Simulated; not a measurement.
Bh IV, 104 electrons, occupied as [Rn] 5f13 6d4 7p1 (not the ground configuration). Calculated with a radial shooting solver on a logarithmic mesh with Libxc functionals: scalar-relativistic Kohn-Sham, PBE, spin-polarised, spherical densities, point nucleus; open shells are filled with parallel spins first (spin-orbit coupling, left out, can overturn this in heavy ions).

Normalised radial functions P(r) = r R(r), r in bohr:

```
   r/bohr * 6p up, o 6p down, + 6d up (the largest magnitude, 1.06, reaches the edge; | marks zero, & curves that meet)
0.0006393                             &
 0.001025                             &
 0.001643                             &
 0.002655                             +&
 0.004257                             +&
 0.006825                             + &
  0.01094                             +  &
  0.01754                             |+   &
  0.02812                             | +  &
  0.04509                             |&  +
  0.07228                       &     |    +
   0.1159                        o*   |+
   0.1858                       +     |        &
   0.2978                           + | &
   0.4775              &              |         +
   0.7655                             |+        &
    1.227          +                  |                          &
    1.968          +                  |           &
    3.154                      +      |&
    5.057                            +&
    8.108                             &
```

6p up: eigenvalue -80.262 eV, 4 radial nodes at r = 0.0484, 0.137, 0.308, 0.669 bohr, <r> = 1.30 bohr, 90 % of the charge inside 1.85 bohr. 6p down: eigenvalue -77.572 eV, 4 radial nodes at r = 0.0484, 0.137, 0.308, 0.668 bohr, <r> = 1.29 bohr, 90 % of the charge inside 1.83 bohr. 6d up: eigenvalue -36.740 eV, 3 radial nodes at r = 0.126, 0.324, 0.778 bohr, <r> = 1.80 bohr, 90 % of the charge inside 2.64 bohr.

Time and hardware: the run behind this took 0.44 s on one thread (processor not recorded).
